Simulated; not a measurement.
A nudged elastic band was laid between two geometries of C₂H₈FOPSi (14 atoms, charge 0, multiplicity 1).

Computed with RKS PBE0-D4/def2-SVP.

| Quantity | Value |
| --- | --- |
| movable images | 7 |
| climbing image | yes |
| spring | 5.0 eV/Å² |
| optimiser | quadratic models (default) |
| start path | IDPP |
| force threshold | 0.05 eV/Å |
| iteration limit | 49 |
| end points | relaxed |

Image 0:

```xyz
14
Properties=species:S:1:pos:R:3
C -0.145 -1.507 1.640
O -0.723 -0.971 0.477
Si 0.080 0.020 -0.587
P -1.397 0.432 -2.241
C 0.516 1.666 0.250
F 1.427 1.435 1.270
H 0.704 -2.175 1.403
H -0.906 -2.099 2.170
H 0.223 -0.718 2.319
H 1.356 -0.629 -1.030
H -1.328 -0.907 -2.732
H -0.376 0.901 -3.128
H -0.392 2.129 0.679
H 0.949 2.392 -0.462
```

Image 8:

```xyz
14
Properties=species:S:1:pos:R:3
C 0.166 -1.526 1.720
O -0.622 -0.965 0.707
Si -0.042 -0.040 -0.547
P -1.822 0.358 -1.861
C 0.632 1.637 0.034
F -0.396 2.456 0.451
H 1.026 -2.092 1.315
H -0.453 -2.223 2.305
H 0.556 -0.759 2.414
H 1.105 -0.754 -1.204
H -1.671 -0.864 -2.587
H -1.028 1.101 -2.792
H 1.180 2.131 -0.790
H 1.355 1.512 0.862
```

**Question.** Which bonds break or form, and what moves?

**Answer.** No bond is made or broken. The dihedral O2–Si3–C5–H13 goes from -54 to 169°.

**Question.** Give the energies along the band, and the barrier.

**Answer.** The run converged. The highest image is number 4 of 0 to 8, 11.3 kJ/mol above the first end and 6.8 kJ/mol above the last; the last end lies 4.5 kJ/mol above the first. A vibrational analysis at the climbing image gives one clearly imaginary mode, 84i cm⁻¹: a first-order saddle point.

```
image  path coordinate (Å)  energy (kJ/mol)  dihedral O2–Si3–C5–H13 (°)
    0                 0.00              0.0                         -54
    1                 0.54              1.4                         -68
    2                 1.08              5.5                         -85
    3                 1.62              9.7                        -101
    4                 2.16             11.3                        -118
    5                 2.88              8.8                        -141
    6                 3.60              5.2                        -163
    7                 4.33              4.7                         179
    8                 5.05              4.5                         169
```

**Question.** What is the geometry of the highest image?

**Answer.** 
```xyz
14
Properties=species:S:1:pos:R:3:forces:R:3
C 0.301 -1.562 1.584 -0.01 0.00 0.00
O -0.549 -1.040 0.594 0.01 0.00 0.00
Si -0.058 0.006 -0.595 0.00 0.00 0.00
P -1.877 0.392 -1.867 0.00 -0.01 0.00
C 0.513 1.664 0.186 0.00 0.01 -0.01
F 0.418 1.590 1.563 0.00 0.00 0.01
H 1.168 -2.090 1.144 0.00 0.00 0.00
H -0.267 -2.288 2.185 0.00 0.00 0.00
H 0.675 -0.770 2.252 0.00 0.00 0.00
H 1.089 -0.589 -1.360 0.00 0.00 0.00
H -1.773 -0.849 -2.566 0.00 0.00 0.00
H -1.098 1.098 -2.840 0.00 0.00 0.00
H -0.112 2.507 -0.162 0.00 0.00 -0.01
H 1.557 1.901 -0.087 0.00 0.00 0.00
```

**Question.** What are the harmonic wavenumbers there?

**Answer.** 84i, 96, 106, 116, 131, 145, 184, 249, 370, 472, 601, 640, 684, 741, 780, 843, 876, 1082, 1094, 1167, 1178, 1216, 1248, 1312, 1454, 1469, 1472, 1485, 2182, 2389, 2417, 3020, 3038, 3099, 3114, 3151 cm⁻¹.

Run time: 4.2 min on 2 threads of Arm Neoverse V1 (shared host), peak memory 0.34 GiB.
